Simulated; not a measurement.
Polarisabilities and homonuclear dispersion coefficients (atomic units). Method: non-relativistic Kohn-Sham, LDA (Slater exchange, VWN5 correlation), spin-unpolarised, spherical densities, point nucleus; computed with a radial shooting solver on a logarithmic mesh with Libxc functionals. Response by self-consistent Sternheimer equations with the Hartree and adiabatic LDA kernel. For heavy and open-shell atoms this level of theory can miss by tens of per cent. "Uncoupled" leaves out the induced potential. Quadrupole and octupole values are given only where no p, d or f shell is open. The Sternheimer factor gamma scales a distant field gradient at the nucleus by 1 - gamma.

species  configuration  alpha1 (bohr^3)  alpha1, uncoupled  alpha2 (bohr^5)  alpha3 (bohr^7)     C6      C8  Sternheimer gamma  recommended alpha1
K             [Ar] 4s1            260.6              327.0             6408           229300   3315  471600              -8.61       289.7 +/- 0.3
Sc+       [Ar] 3d1 4s1            53.32              75.90                -                -  348.2       -                  -                   -
Be            [He] 2s2            43.80              80.56            369.8             5895  263.8   13550              0.855      37.74 +/- 0.03
P2+       [Ne] 3s2 3p1            9.122              15.49                -                -  32.70       -                  -                   -
Nb2+          [Kr] 4d3            11.40              15.96                -                -  59.30       -                  -                   -
Ca            [Ar] 4s2            148.6              277.4             3308            72720   1991  221800               4.10         160.8 +/- 4
F+        [He] 2s2 2p4            1.888              2.351                -                -  3.566       -                  -                   -

Recommended values: Schwerdtfeger and Nagle, table of static dipole polarisabilities (2023 update), measured or computed.

Beside tabulated values, note that relativity, absent from the non-relativistic runs, is large for the heavy elements, and spin-unpolarised runs miss the spin-polarisation part of the exchange energy of open shells.

Timing: 7 timed runs behind this needed 0.08 to 0.47 s of wall time each (median 0.27 s), on one thread (processor not recorded).
